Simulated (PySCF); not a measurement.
# Ionisation energy of Pa⁸⁶⁺ by level of theory

Pa⁸⁶⁺ [He] 2s2 2p1 [2p1/2^1, M_J = 1/2] → Pa⁸⁷⁺ [He] 2s2, as a difference of total energies. Calculation: PySCF 2.14, in an even-tempered Gaussian basis (16 s from 86 bohr⁻², ratio 2.4; 13 p from 110 bohr⁻², ratio 2.4; 5 d from 350 bohr⁻², ratio 2.6; 4 f from 530 bohr⁻², ratio 2.6); the two-component X2C-1e Hamiltonian. Correlated levels: nothing frozen; the 20 highest virtual spinors dropped. "Screened" scales the spin-orbit matrix elements by Boettger's factors to mimic the two-electron term; Breit and QED terms are absent.

```json
{"method": "GHF (spin-free)", "ionisation energy (eV)": "27953.7"}
{"method": "GMP2 (spin-free)", "ionisation energy (eV)": "27954.0"}
{"method": "GHF (screened spin-orbit)", "ionisation energy (eV)": "30836.5"}
{"method": "GMP2 (screened spin-orbit)", "ionisation energy (eV)": "30833.5"}
```

**Question.** How much does correlation contribute at GMP2 (screened spin-orbit)?

**Answer.** 30833.5 − (30836.5) = -3.0 eV, measured against GHF (screened spin-orbit).

For this ion Breit and QED terms and the two-electron picture change, all absent here, outweigh the correlation shift from GHF to GMP2.

The spin-free rows lack the spin-orbit shift.

For comparison: 30800 ± 240 eV (theoretical estimate listed by NIST; NIST Atomic Spectra Database, ionization energies).
